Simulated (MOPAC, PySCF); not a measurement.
Isomers of CH4OS2. Gas-phase values, no solvent. One relaxed conformer stands for each flexible species; it need not be the lowest. Strings in code marks are SMILES.

Quantity: vertical ionisation energy (energy after one electron is removed minus that of the parent at the parent's geometry), in eV.

Level 1: B3LYP/6-31G* // CAM-B3LYP-D3(BJ)/def2-TZVP (PySCF)
Level 2: minus the HOMO energy of PM3 // CAM-B3LYP-D3(BJ)/def2-TZVP (MOPAC)
Level 3: minus the HOMO energy of PM6 // CAM-B3LYP-D3(BJ)/def2-TZVP (MOPAC)
Level 4: HF/6-31G* // CAM-B3LYP-D3(BJ)/def2-TZVP (PySCF)

| species | level 2 | level 3 | level 4 |
|---|---|---|---|
| `OC(S)S` | 9.71 | 9.55 | 8.75 |
| `OCSS` | 9.88 | 9.61 | 8.75 |

Problem. What does level 1 give for each?

Solution. 
- `OC(S)S`: 9.40
- `OCSS`: 9.40
